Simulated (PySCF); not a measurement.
Identify the unknown among the candidates.

All candidates are C3H11GeN.

| technique | computed result |
| --- | --- |
| Polarisability | 77.2 au [CAM-B3LYP/def2-SVPD] |
| NMR, other nuclei | isotropic shieldings of nuclei other than C and H, by class: 237 (1 N), 1285 (1 Ge) ppm [GIAO B3LYP/pcSseg-1 (pcSseg-2 on Ge)] |
| 13C NMR | chemical shifts (computed TMS as zero) by class: 34.6 (1 C), -1.5 (2 C) ppm [GIAO B3LYP/pcSseg-1 (pcSseg-2 on Ge)] |
| Rotational structure | rotational constants A, B, C: 4.639, 2.386, 1.807 GHz [PBE0-D3(BJ)/def2-SVP] |
| XPS | C1s 290.0 (×2), C1s 291.3, N1s 403.8 eV [ΔSCF SCAN, pcX-2 on the ionised atom, pcseg-1 elsewhere, spin-free X2C] |
| 1H NMR | chemical shifts (computed TMS as zero) by class: 4.60 (1 H), 2.75 (3 H), 0.24 (6 H), -0.77 (1 H) ppm [GIAO B3LYP/pcSseg-1 (pcSseg-2 on Ge)] |

Gas-phase values; electronic properties from PySCF, density fitting. Levels stand in brackets. The structure is a single PBE0-D3(BJ)/def2-SVP conformer in the gas phase; no vibrational or solvent corrections. The calculation (core ionisation apart) is non-relativistic and has no spin–orbit coupling, an omission that weighs most on germanium. NMR classes are plain means over equivalent atoms (diastereotopic ones count apart unless rotation or inversion swaps them), as if these changed places fast.

Task: Which candidate is it?
A. `[H][Ge]([H])([CH3])[NH]CC` (GeH2Me(NHEt))
B. `[H][Ge]([H])([H])[NH]C(C)C` (GeH3(NHiPr))
C. `[H][Ge]([H])([H])[N](C)CC` (Ge(NMeEt)H3)
D. `[H][Ge]([CH3])([CH3])[NH]C` (GeHMe2(NHMe))
E. `[CH3][Ge]([CH3])([CH3])[NH2]` (Ge(NH2)Me3)

Result: D. It is `[H][Ge]([CH3])([CH3])[NH]C`. 3 carbons fall into 2 classes; from least to most shielded: carbon bonded to N and 3 H (34.6 ppm), carbon bonded to Ge and 3 H (-1.5 ppm, 2 C). Hydrogen classes from least to most shielded: 1 H on a germanium bonded to 2 C, N and H (4.60 ppm), 3 H on a carbon bonded to N and 3 H (2.75 ppm), 6 H on 2 like atoms (carbon bonded to Ge and 3 H) (0.24 ppm, a mean of values up to 0.8 ppm apart in this geometry), 1 H on a nitrogen bonded to C, Ge and H (-0.77 ppm). The other shieldings belong to: 237 ppm, nitrogen bonded to C, Ge and H; 1285 ppm, germanium bonded to 2 C, N and H. The core levels belong to: C1s 290.0 eV, carbon bonded to Ge and 3 H; C1s 291.3 eV, carbon bonded to N and 3 H; N1s 403.8 eV, nitrogen bonded to C, Ge and H. One atom of each topological class was ionised and stands for its class. No core level of Ge was computed. The optimised geometry has point group C1 and is an asymmetric top. NMR values of atoms bound to Ge lack the spin–orbit term that these neighbours bring.

The others, at the same levels:
- `[H][Ge]([H])([H])[NH]C(C)C` fails: its computed 13C shifts are 49.7 (1 C), 26.7 (2 C) ppm, core binding energies are C1s 290.4 (×2), C1s 291.4, N1s 404.0 eV and 1H shifts are 4.63 (3 H), 3.24 (1 H), 1.13 (6 H), 0.03 (1 H) ppm.
- `[H][Ge]([H])([CH3])[NH]CC` fails: it has 3 carbon classes against 2; its computed 13C shifts are 45.9 (1 C), 22.6 (1 C), -3.9 (1 C) ppm, core binding energies are C1s 290.2, C1s 290.4, C1s 291.3, N1s 403.9 eV and 1H shifts are 4.81 (2 H), 2.88 (2 H), 1.05 (3 H), 0.39 (3 H), -0.49 (1 H) ppm.
- `[H][Ge]([H])([H])[N](C)CC` fails: it has 3 carbon classes against 2; its computed 13C shifts are 53.7 (1 C), 39.8 (1 C), 13.6 (1 C) ppm, core binding energies are C1s 290.4, C1s 291.3, C1s 291.3, N1s 403.9 eV and 1H shifts are 4.70 (3 H), 2.90 (2 H), 2.66 (3 H), 1.00 (3 H) ppm.
- `[CH3][Ge]([CH3])([CH3])[NH2]` fails: it has 1 carbon class against 2; its computed 13C shifts are 1.3 (3 C) ppm, core binding energies are C1s 289.9 (×3), N1s 403.9 eV and 1H shifts are 0.18 (9 H), -0.40 (2 H) ppm.

Timing: 12 timed runs behind this (inputs of 16 atoms) took 25 s to 3.4 min of wall time each (median 57 s), on one thread of various AMD EPYC, Arm Neoverse and Intel Xeon processors. Among them: B3LYP/pcSseg-1 Ge:pcSseg-2 NMR shielding (5 runs), 25 to 61 s each; PBE0-D3(BJ)/def2-SVP geometry optimisation, 3 min; TDDFT CAM-B3LYP/def2-SVPD, 3.4 min. Each time covers all that its run computed. The hosts were shared with other jobs, which can slow a run.
